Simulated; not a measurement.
InF3 adduct: PBE0-D4/def2-SVP single points on relaxed structures, gas phase. Core potentials for In, no spin–orbit coupling. Binding counts from free atoms in the multiplicity of their measured ground term, without zero-point energy. The structures are stationary points that may keep the symmetry of their start.

```json
{"species": "In(H2O)F3 (InOF3H2)", "atoms": "7", "state": "singlet", "geometry": "PBE0-D4/def2-SVP", "HOMO (eV)": "-10.17", "LUMO (eV)": "-2.22", "gap (eV)": "7.95", "binding per atom (eV)": "3.26", "point group (within 0.1 Å)": "Cs"}
{"species": "In(H2S)F3 (InH2SF3)", "atoms": "7", "state": "singlet", "geometry": "PBE-D4/def2-SVP", "HOMO (eV)": "-9.58", "LUMO (eV)": "-2.50", "gap (eV)": "7.08", "binding per atom (eV)": "2.94", "point group (within 0.1 Å)": "–"}
{"species": "In(NH3)F3 (InNF3H3)", "atoms": "8", "state": "singlet", "geometry": "PBE0-D4/def2-SVP", "HOMO (eV)": "-9.64", "LUMO (eV)": "-1.52", "gap (eV)": "8.12", "binding per atom (eV)": "3.28", "point group (within 0.1 Å)": "C3v"}
{"species": "In(PH3)F3 (InPH3F3)", "atoms": "8", "state": "singlet", "geometry": "r2SCAN-D4/def2-SVP", "HOMO (eV)": "-9.50", "LUMO (eV)": "-1.75", "gap (eV)": "7.75", "binding per atom (eV)": "2.88", "point group (within 0.1 Å)": "–"}
{"species": "In(OEt2)F3 (C4H10F3InO)", "atoms": "19", "state": "singlet", "geometry": "PBE-D4/def2-SVP", "HOMO (eV)": "-9.13", "LUMO (eV)": "-2.01", "gap (eV)": "7.12", "binding per atom (eV)": "3.92", "point group (within 0.1 Å)": "–"}
{"species": "In(IMe)F3 (C5H8F3InN2)", "atoms": "19", "state": "singlet", "geometry": "PBE-D4/def2-SVP", "HOMO (eV)": "-8.24", "LUMO (eV)": "-1.07", "gap (eV)": "7.17", "binding per atom (eV)": "4.31", "point group (within 0.1 Å)": "–"}
```

The gap (eV) runs from 7.08 (In(H2S)F3) to 8.12 (In(NH3)F3).

Time and hardware: 18 of the runs behind this (inputs of 7 to 19 atoms) took 0.95 to 54 s of wall time each (median 3.5 s), on 2 to 4 threads of various AMD EPYC and Arm Neoverse processors, plus one NVIDIA H100 GPU for 3 of the runs. The hosts and some GPUs were shared, so the times are rough. The program was a development build.
